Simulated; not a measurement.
Reactions of C3H10Sn, SMILES `[CH3][SnH]([CH3])[CH3]`.

Isolated molecules relaxed with PBE0-D4/def2-TZVP; ΔE leaves out vibrations. CCSD(T)/CBS is the MP2 limit (def2-TZVPP, def2-QZVPP) plus CCSD(T) − MP2 in def2-TZVPP, frozen cores. This one scheme is used for every species, atoms too. Functionals use def2-TZVPP. B3LYP here is the variant with VWN-RPA as its local correlation; programs differ in this. Open shells (•) are unrestricted, without spin–orbit coupling. Spin–orbit coupling would lower the free atoms: a little for C; strongly for Sn. def2 core potentials past Kr. Bonds to Ge, Sn are less sure, by a few kJ/mol each and by 10 to 20 or more in all where they break to atoms, as the def2 sets lack core-valence functions. Scalar relativity is left out up to krypton. One conformer a species, not always the lowest.

| reaction | HF/CBS(def2) (kcal/mol) | r2SCAN-D4 (kcal/mol) | B3LYP-D4 (kcal/mol) | B2PLYP (kcal/mol) | CCSD(T)/CBS(def2) (kcal/mol) |
| --- | --- | --- | --- | --- | --- |
| `[CH3][SnH]([CH3])[CH3]` + `C#C` → `C#[C][SnH]([CH3])[CH3]` + CH₄ | -13.4 | -11.9 | -11.6 | -12.1 | -11.3 |
| `[CH3][SnH]([CH3])[CH3]` + `CCCC(C)(C)C` → `CC(C)CC(C)(C)C` + `[CH3][SnH2][CH3]` | 8.6 | 7.6 | 7.7 | 8.7 | 8.6 |
| `[CH3][SnH]([CH3])[CH3]` + SiH₄ → `[CH3][SnH]([CH3])[SiH3]` + CH₄ | -10.0 | -13.2 | -12.6 | -11.4 | -11.1 |
| `[CH3][SnH]([CH3])[CH3]` → 3 C• + 10 H• + Sn• | 877.7 | 1162.0 | 1161.6 | 1149.7 | 1168.7 |
| `[CH3][SnH]([CH3])[CH3]` → CH₄ + `[CH3][Sn][CH3]` | 6.4 | 11.1 | 6.1 | 7.4 | 13.1 |
| `[CH3][SnH]([CH3])[CH3]` + H₂O → `[CH3][SnH]([CH3])[OH]` + CH₄ | -14.8 | -13.4 | -13.2 | -13.4 | -11.1 |
| `[CH3][SnH]([CH3])[CH3]` + `[CH3][Ge]([OH])([OH])[Cl]` → `C[O][Ge]([CH3])([OH])[Cl]` + `[CH3][SnH2][CH3]` | 15.5 | 18.3 | 17.1 | 18.4 | 20.4 |
| `[CH3][SnH]([CH3])[CH3]` + `[AlH3]` → `[CH3][SnH]([CH3])[AlH2]` + CH₄ | -13.9 | -16.4 | -15.6 | -15.0 | -14.4 |
| `[CH3][SnH]([CH3])[CH3]` → `[CH3][SnH2][CH3]` + `[CH2]` (triplet) | 73.4 | 104.5 | 108.0 | 107.9 | 111.5 |
| `[CH3][SnH]([CH3])[CH3]` + `B[NH][GeH3]` → `B[N](C)[GeH3]` + `[CH3][SnH2][CH3]` | 13.3 | 13.4 | 12.8 | 13.8 | 14.7 |

Largest T1 diagnostic: 0.013, for `C#C`.

Wall-clock times of runs on species here (3 to 26 atoms): PBE0-D4/def2-TZVPP single point (19 runs), 0.2 to 7.5 s each on 2 to 6 threads, plus one NVIDIA H100 GPU for 5 of the runs; PBE0-D4/def2-TZVP vibrational analysis (13 runs), 0.8 s to 3.5 min each on 2 to 4 threads, plus one NVIDIA H100 GPU for one of the runs. They ran on various AMD EPYC, Arm Neoverse and Intel Xeon processors (where recorded). Some hosts and some GPUs were shared with other jobs. The program was a development build.
